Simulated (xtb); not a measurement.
Input for xtb:
```
$ xtb mol.xyz --gfn 2 --uhf 1 --alpb acetonitrile --json

# file mol.xyz
8

C      1.19309028    -0.36928823    -0.01550432
C     -0.00932706     0.48045677    -0.15550838
O     -1.20582994    -0.08620026     0.22487613
H     -1.93007401     0.51802160     0.03896304
H     -0.03898534     1.28106100    -0.87783908
H      2.07699739     0.24879310     0.13478836
H      1.06534748    -1.03511733     0.83459159
H      1.37077470    -0.99016743    -0.90343665
```

### Question
Estimate the dipole moment that GFN2-xTB with ALPB(acetonitrile) in xtb returns for this input.

### Answer
1.45 D

### Question
Give the total energy at the level GFN2-xTB with ALPB(acetonitrile).

### Answer
-10.8160 Eh

### Question
What partial charges in atom order does GFN2-xTB with ALPB(acetonitrile) give?

### Answer
C1 -0.11, C2 0.03, O3 -0.41, H4 0.33, H5 0.01, H6 0.05, H7 0.06, H8 0.05
